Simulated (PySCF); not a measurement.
scandium atom (Sc), doublet (typed; the unrestricted solution is spin-contaminated).

PySCF was given this input:
```python
from pyscf import gto, scf, dft

mol = gto.M(
    atom='''
Sc    0.00000000    0.00000000    0.00000000
''',
    basis='def2-sv(p)',
    spin=1,
    verbose=4,
)

mf = dft.UKS(mol)
mf.xc = 'blyp'
mf.kernel()
```

Problem. What does this run give for <S^2> and the HOMO energy?

Solution. 
The <S^2> is 0.940. The HOMO energy is -3.45 eV.

These values belong to the state on which the SCF converged, which isn't shown to be the lowest.
